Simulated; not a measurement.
Consider the formal exchange of groups at a Ge–C bond: `[GeH3]/[CH]=C1\CS1` + `CCN` → `NC[CH2][GeH3]` + `C=C1CS1`.

Program: an electronic-structure code. Geometries: PBE0-D4/def2-TZVP. ΔE: electronic, gas phase. CCSD(T)/CBS adds triple-zeta CCSD(T) − MP2 to the extrapolated MP2 energy (def2 sets, frozen cores). Functionals use def2-TZVPP. For Ge outer-core shells are correlated without core-valence functions, which leaves a few kJ/mol of doubt a bond. Scalar relativity is left out up to krypton. One conformer a species, not always the lowest.

```csv
level,ΔE (kJ/mol)
PBE-D4,16.2
PBE,15.4
PBE0,14.9
MP2/def2-QZVPP,16.6
```

Q: What does CCSD(T)/CBS give? (An estimate is asked.)

A: Computed: +13.5 kJ/mol. The listed levels differ from it by 2.7, 1.9, 1.4, 3.1 kJ/mol.

Largest T1 diagnostic among the species: 0.013.

CCSD(T)/CBS has its own doubt, a few kJ/mol and more with outer-core shells, so smaller differences from it don't rank the levels.

Wall times of runs on species here: CCSD(T)/def2-TZVPP single point (4 runs), 19 s to 3.4 min each. They ran on 2 to 4 threads of Arm Neoverse V2 or Intel Xeon Platinum 8488C (where recorded). Some shared hosts; development build.
